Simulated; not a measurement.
All-electron atom: Cf VI in [Rn] 5f7. All-electron calculation, Dirac Kohn-Sham, BLYP, spin-unpolarised, spherical densities, point nucleus; open shells are shared between the two j in proportion to 2j + 1. Program: a radial shooting solver on a logarithmic mesh with Libxc functionals.

Radial electron density D(r) = 4 pi r^2 rho(r):

| r (bohr) | D(r) (e/bohr) |
|---|---|
| 0.0005912 | 17.36 |
| 0.0007949 | 25.20 |
| 0.00106 | 35.75 |
| 0.001414 | 49.82 |
| 0.001901 | 68.37 |
| 0.002536 | 90.15 |
| 0.003382 | 114.1 |
| 0.004547 | 137.3 |
| 0.006064 | 153.5 |
| 0.008153 | 158.1 |
| 0.01087 | 150.2 |
| 0.0145 | 138.9 |
| 0.0195 | 141.0 |
| 0.02601 | 165.0 |
| 0.03497 | 190.8 |
| 0.04664 | 183.7 |
| 0.0622 | 158.6 |
| 0.08363 | 170.2 |
| 0.1115 | 189.5 |
| 0.1488 | 148.2 |
| 0.2 | 122.9 |
| 0.2668 | 140.9 |
| 0.3587 | 96.85 |
| 0.4784 | 53.04 |
| 0.6381 | 46.47 |
| 0.8578 | 31.57 |
| 1.144 | 18.41 |
| 1.526 | 9.869 |
| 2.052 | 3.019 |
| 2.736 | 0.4204 |
| 3.679 | 0.01833 |
| 4.907 | 0.0001980 |

D(r) has 4 maxima, at r = 0.00777, 0.0382, 0.108, 0.263 bohr, and minima at 0.0165, 0.0674, 0.189 bohr, inside which lie 2.11, 10.81, 30.22 electrons.

The run behind this took 0.21 s (wall time) on one thread (processor not recorded).
